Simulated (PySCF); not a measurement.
H₄As₂F₄Ga₂, singlet, at a GFN2-xTB geometry (such geometries of metal compounds can be far from the true shape); DF-M06/STO-3G run with PySCF.

The PySCF input:
```python
from pyscf import gto, scf, dft

mol = gto.M(
    atom='''
Ga    1.26531324    1.17305256    0.54146804
Ga   -0.96081441   -1.08955435   -0.41090801
As    0.32204040    3.33058346    0.07443057
H    -0.22281434    3.36374378    1.48172250
H    -0.90975277    2.61474262   -0.38571392
F     2.73892581    0.41405079    1.17682113
F     0.72150626   -0.11475080   -1.06864127
As   -0.84601771   -3.47434229   -0.41827585
H    -1.55210633   -3.47678547    0.91491276
H     0.47260851   -3.35986031    0.28907711
F    -0.19809595   -0.14818381    1.27370445
F    -2.14413035    0.18374569   -0.82638047
''',
    basis='sto-3g',
    verbose=4,
)

mf = dft.RKS(mol)
mf.xc = 'm06'
mf.grids.level = 7
mf = mf.density_fit(auxbasis='def2-universal-jkfit')
mf.kernel()
```

Question: Predict the main parts of the log of this PySCF run.

Answer: 
```
PySCF version 2.14.0

[INPUT] verbose = 4
[INPUT] num. atoms = 12
[INPUT] num. electrons = 168
[INPUT] charge = 0
[INPUT] spin (= nelec alpha-beta = 2S) = 0
[INPUT] symmetry False subgroup None
[INPUT] Mole.unit = angstrom
[INPUT] Symbol           X                Y                Z      unit          X                Y                Z       unit  Magmom
[...]
nuclear repulsion = 1945.3351638817
number of shells = 48
number of NR pGTOs = 288
number of NR cGTOs = 96
basis = sto-3g
ecp = {}

******** <class 'pyscf.df.df_jk.DFRKS'> ********
method = DFRKS
initial guess = minao
damping factor = 0
level_shift factor = 0
DIIS = <class 'pyscf.scf.diis.CDIIS'>
diis_start_cycle = 1
diis_space = 8
diis_damp = 0
SCF conv_tol = 1e-09
SCF conv_tol_grad = None
SCF max_cycles = 50
direct_scf = False
XC library pyscf.dft.libxc version 7.1.2
    S. Lehtola, C. Steigemann, M. J. T. Oliveira, and M. A. L. Marques,  SoftwareX 7, 1–5 (2018)
XC functionals = m06
    Y. Zhao and D. G. Truhlar,  Theor. Chem. Acc. 120, 215 (2008)
    Y. Zhao and D. G. Truhlar,  Theor. Chem. Acc. 120, 215 (2008)
radial grids:
    Treutler-Ahlrichs [JCP 102, 346 (1995); DOI:10.1063/1.469408] (M4) radial grids

becke partition: Becke, JCP 88, 2547 (1988); DOI:10.1063/1.454033
pruning grids: <function nwchem_prune>
grids dens level: 7
symmetrized grids: False
atomic radii adjust function: <function treutler_atomic_radii_adjust>
small_rho_cutoff = 0
Set gradient conv threshold to 3.16228e-05
Initial guess from minao.
tot grids = 906864
******** <class 'pyscf.df.df.DF'> ********
auxbasis = def2-universal-jkfit
init E= -8610.97315478306
[...]
cycle= 1 E= -8620.93571216442  delta_E= -9.96  |g|= 0.827  |ddm|= 3.95
[...]
cycle= 2 E= -8566.16981243047  delta_E= 54.8  |g|=   12  |ddm|= 12.6
[...]
cycle= 3 E= -8601.58192678249  delta_E= -35.4  |g|= 11.2  |ddm|= 9.68
[...]
cycle= 4 E= -8616.75489522594  delta_E= -15.2  |g|= 4.57  |ddm|= 5.58
[...]
cycle= 5 E= -8616.19458140269  delta_E= 0.56  |g|= 4.64  |ddm|= 3.63
[...]
cycle= 6 E= -8620.79160667425  delta_E= -4.6  |g|= 1.49  |ddm|= 3.79
[...]
cycle= 7 E= -8621.34970520712  delta_E= -0.558  |g|= 0.448  |ddm|= 1.61
[...]
cycle= 8 E= -8621.41869453859  delta_E= -0.069  |g|= 0.139  |ddm|= 0.83
[...]
cycle= 9 E= -8621.42650940112  delta_E= -0.00781  |g|= 0.0544  |ddm|= 0.319
[...]
cycle= 10 E= -8621.42715925906  delta_E= -0.00065  |g|= 0.0358  |ddm|= 0.135
[...]
cycle= 11 E= -8621.4277040171  delta_E= -0.000545  |g|= 0.00473  |ddm|= 0.0623
[...]
cycle= 12 E= -8621.42771828422  delta_E= -1.43e-05  |g|= 0.00265  |ddm|= 0.0154
[...]
cycle= 13 E= -8621.42772426453  delta_E= -5.98e-06  |g|= 0.00112  |ddm|= 0.00956
[...]
cycle= 14 E= -8621.42772658525  delta_E= -2.32e-06  |g|= 0.000837  |ddm|= 0.00935
[...]
cycle= 15 E= -8621.42772709374  delta_E= -5.08e-07  |g|= 0.000289  |ddm|= 0.00342
[...]
cycle= 16 E= -8621.42772715234  delta_E= -5.86e-08  |g|= 0.000162  |ddm|= 0.00125
[...]
cycle= 17 E= -8621.4277271745  delta_E= -2.22e-08  |g|= 4.37e-05  |ddm|= 0.000793
[...]
cycle= 18 E= -8621.42772717706  delta_E= -2.56e-09  |g|= 1.69e-05  |ddm|= 0.000256
[...]
cycle= 19 E= -8621.42772717752  delta_E= -4.55e-10  |g|= 1e-05  |ddm|= 0.000117
[...]
Extra cycle  E= -8621.42772717744  delta_E= 8.19e-11  |g|= 1.74e-05  |ddm|= 5.22e-05
converged SCF energy = -8621.42772717744
```
